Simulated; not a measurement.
Several settings on one geometry of Cr(OAc)3 (C₆H₉CrO₆) (that of the charge 0 quartet, PBE-D4/def2-SVP). The program on 2 threads of AMD EPYC 7R13 on a shared host and a share (18 GiB) of an NVIDIA H100 80GB HBM3; times are rough.

Cartesian coordinates in Å:
```
Cr -0.0146 -0.0134 0.0153
O 0.4345 -0.0418 1.9817
C 1.6794 -0.0369 1.6671
C 2.7496 -0.0110 2.7147
O 1.9640 -0.0277 0.4151
H 2.4187 -0.5663 3.6116
H 2.9296 1.0425 3.0136
H 3.6921 -0.4254 2.3137
O -1.9820 0.4307 0.0476
C -1.6706 1.6765 0.0397
C -2.7211 2.7438 0.0123
O -0.4194 1.9642 0.0284
H -3.6139 2.4144 0.5752
H -3.0271 2.9148 -1.0406
H -2.3205 3.6903 0.4176
O -0.0443 -1.9810 -0.4280
C -0.0410 -1.6701 -1.6739
C -0.0158 -2.7211 -2.7407
O -0.0326 -0.4190 -1.9622
H -0.5877 -3.6092 -2.4138
H 1.0355 -3.0363 -2.9051
H -0.4129 -2.3180 -3.6895
```

Totals from different functionals, basis sets or treatments of relativity can't be compared as stabilities.

The spins typed aren't always the lowest for that charge.

(1) Give the basis size and estimate the energy, ⟨S²⟩ and time of these runs.

```
run                        method  charge    state                                                                                            further keys
  1         RKS SVWN5/def2-mTZVPP      -1  singlet                                                                                            forces asked
  2  UKS rPW86-PBE-D4/aug-cc-pVDZ       0   sextet  fitting: {mean_field: def2-universal-jkfit}; scf: {omitted_lower_state_checks: [starts]}; forces asked
  3           UKS ωB97X/def2-SVPD       0  quartet                                                                         scf: {lower_state_search: full}
```

## Answers

(1) 
```tsv
run	functions	energy (Eh)	⟨S²⟩	wall time
1	336	-1722.8023	–	5.5 s
2	416	-1732.0441	8.76	20 s
3	364	-1729.3343	3.77	23 s
```

The highest occupied level of an anion often lies above zero with these methods, and sets without diffuse functions describe the outer electron poorly. This restricted singlet of an open-shell metal wasn't tested against broken symmetry or higher spin.
